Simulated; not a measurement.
Computed with an electronic-structure code on PBE0-D4/def2-TZVP structures; ΔE is electronic, products minus reactants. CCSD(T)/CBS is the MP2 limit (def2-TZVPP, def2-QZVPP) plus CCSD(T) − MP2 in def2-TZVPP, frozen cores. def2 core potentials past Kr. For Ga, In outer-core shells are correlated without core-valence functions, which leaves a few kJ/mol of doubt a bond. Scalar relativity is left out up to krypton.

`C[C](=O)[GaH2]` + `[InH3]` → `C[C](=O)[InH2]` + `[GaH3]`  (formal exchange of groups at a C–Ga bond)

`C[C](=O)[GaH2]`:

```xyz
9

C    -0.088    0.127   -1.458
C    -0.022   -0.442   -0.081
O    -0.058   -1.642    0.133
Ga    0.125    0.287    1.770
H     0.804    0.735   -1.639
H    -0.167   -0.663   -2.209
H    -0.946    0.802   -1.527
H     1.548    0.340    2.419
H    -1.196    0.456    2.592
```

`[InH3]`:

Cartesian coordinates in Å:
```
In 0.000 0.000 0.000
H -0.612 -1.143 -1.136
H -0.420 -0.132 1.667
H 1.032 1.275 -0.530
```

`C[C](=O)[InH2]`:

Cartesian coordinates in Å:
```
C -1.361 -0.055 0.615
C 0.133 -0.171 0.582
O 0.775 -0.491 1.555
In 1.470 0.190 -1.142
H -1.753 -0.291 1.608
H -1.649 0.960 0.326
H -1.790 -0.731 -0.131
H 2.208 1.740 -1.310
H 1.968 -1.153 -2.103
```

`[GaH3]`:

```xyz
4

Ga    0.000    0.000    0.001
H     1.561   -0.061   -0.143
H    -0.857   -1.297   -0.204
H    -0.704    1.358    0.347
```

| species | HF/def2-SVP energy (Eh) |
| --- | --- |
| `C[C](=O)[GaH2]` | -2076.35556 |
| `[InH3]` | -190.90517 |
| `C[C](=O)[InH2]` | -342.54373 |
| `[GaH3]` | -1924.71387 |

(1) Work out ΔE.

(2) What do rigid-rotor, harmonic-oscillator terms from PBE0-D4/def2-TZVP frequencies (298.15 K, 1 bar) make of the CCSD(T)/CBS value? (Best estimate.)

Largest T1 diagnostic among the species: 0.018.

## Answers

(1) ΔE = (-342.54373) + (-1924.71387) − (-2076.35556) − (-190.90517) = 0.00313 Eh = +2.0 kcal/mol. CCSD(T)/CBS gives +1.3 kcal/mol.

(2) The calculation gave: ΔZPE = 0.0 kcal/mol, ΔH = +1.4 kcal/mol, ΔS = 2 J/(mol·K), ΔG = +1.3 kcal/mol.

Leaving LDA and LC-ωPBE aside and taking each functional with its dispersion term where it has one, the values, not all of them listed here, spread over 0.8 kcal/mol, from BLYP-D4 to r2SCAN0-D4. LDA lies +1.3 kcal/mol from PBE without D4.

Wall times of runs on species here (4 to 9 atoms): BLYP-D4/def2-TZVPP single point (4 runs), 0.7 to 5.5 s each; CCSD(T)/def2-SVP single point (4 runs), 0.6 to 14 s each; LC-wPBE/def2-TZVPP single point (2 runs), 3.3 to 6.5 s each; CCSD(T)/def2-QZVPP single point (2 runs), 29 to 33 s each; PBE0-D4/def2-TZVP relaxation (4 runs), 2.3 s to 4.1 min each; PBE0-D4/def2-TZVP vibrational analysis (4 runs), 14 s to 5.1 min each. They ran on 2 threads of Arm Neoverse N1 or Arm Neoverse V2 (where recorded). Some hosts were shared, so the times are rough. The program was a development build.
